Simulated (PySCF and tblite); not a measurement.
Computed ¹H and ¹³C shifts (ppm) of 5 molecules with 8 carbons each, averaged over conformers at 298.15 K: GIAO PBE0/6-31G* on GFN2-xTB geometries, unscaled, against TMS (¹H), TMS (¹³C) at the same level; H on other atoms than carbon is left out (PySCF, tblite).

P. ¹H: 6.18 (2H), 5.91 (1H), 3.83 (6H) ¹³C: 152.7 (2C), 134.7 (1C), 102.4 (2C), 94.5 (1C), 53.1 (2C)
Q. ¹H: 7.77 (1H), 7.52 (1H), 7.43 (1H) ¹³C: 158.1 (1C), 131.4 (1C), 124.9 (1C), 121.9 (1C), 118.9 (1C), 114.2 (1C), 111.7 (1C), 107.6 (1C)
R. ¹H: 7.85 (1H), 7.33 (1H), 7.25 (1H) ¹³C: 159.8 (1C), 131.5 (1C), 117.8 (1C), 116.1 (1C), 115.7 (1C), 109.3 (1C), 106.3 (1C), 106.0 (1C)
S. ¹H: 8.14 (1H), 7.99 (1H), 7.88 (1H) ¹³C: 133.1 (1C), 130.4 (1C), 129.8 (1C), 127.1 (1C), 125.4 (1C), 125.3 (1C), 124.8 (1C), 122.2 (1C)
T. ¹H: 7.65 (1H), 6.71 (1H), 6.63 (1H), 3.92 (3H) ¹³C: 153.9 (1C), 135.3 (1C), 125.3 (1C), 123.6 (1C), 118.1 (1C), 111.5 (1C), 107.0 (1C), 53.3 (1C)

The molecules:
1. C8H3F4N, SMILES N#Cc1cc(F)cc(C(F)(F)F)c1
2. C8H3FN2, SMILES N#Cc1ccc(F)cc1C#N
3. C₈H₆ClF₃O, SMILES COc1ccc(C(F)(F)F)c(Cl)c1
4. C₈H₆F₆Si, SMILES FC(F)(F)c1ccc([SiH3])cc1C(F)(F)F
5. C8H9ClO2, SMILES COc1cc(Cl)cc(OC)c1

(1) Which spectrum belongs to which molecule?

Unscaled shifts at such levels can be off by 15 ppm or more for ¹³C and 0.8 ppm for ¹H.

For scale, the study of N#Cc1cc(F)cc(C(F)(F)F)c1 took 40 s on 1 thread of Arm Neoverse V1 (shared host) (rough), launched as `OMP_NUM_THREADS=1 python ens_run.py task.json out`.

## Answers

(1) P is 5; Q is 1; R is 2; S is 4; T is 3.

Assigned:
1. [N:1]#[C:2][c:3]1[cH:4][c:5]([F:6])[cH:7][c:8]([C:9]([F:10])([F:11])[F:12])[cH:13]1: ¹³C: 158.1 (C5), 131.4 (C8), 124.9 (C9), 121.9 (C13), 118.9 (C4), 114.2 (C7), 111.7 (C3), 107.6 (C2) ppm.
2. [N:1]#[C:2][c:3]1[cH:4][cH:5][c:6]([F:7])[cH:8][c:9]1[C:10]#[N:11]: ¹³C: 159.8 (C6), 131.5 (C4), 117.8 (C8), 116.1 (C9), 115.7 (C5), 109.3 (C3), 106.3 (C2), 106.0 (C10) ppm.
3. [CH3:1][O:2][c:3]1[cH:4][cH:5][c:6]([C:7]([F:8])([F:9])[F:10])[c:11]([Cl:12])[cH:13]1: ¹³C: 153.9 (C3), 135.3 (C11), 125.3 (C7), 123.6 (C5), 118.1 (C6), 111.5 (C13), 107.0 (C4), 53.3 (C1) ppm.
4. [F:1][C:2]([F:3])([F:4])[c:5]1[cH:6][cH:7][c:8]([SiH3:9])[cH:10][c:11]1[C:12]([F:13])([F:14])[F:15]: ¹³C: 133.1 (C7), 130.4 (C10), 129.8 (C8), 127.1 (C5), 125.4 (C12), 125.3 (C2), 124.8 (C11), 122.2 (C6) ppm.
5. [CH3:1][O:2][c:3]1[cH:4][c:5]([Cl:6])[cH:7][c:8]([O:9][CH3:10])[cH:11]1: ¹³C: 152.7 (C3/C8), 134.7 (C5), 102.4 (C4/C7), 94.5 (C11), 53.1 (C1/C10) ppm.
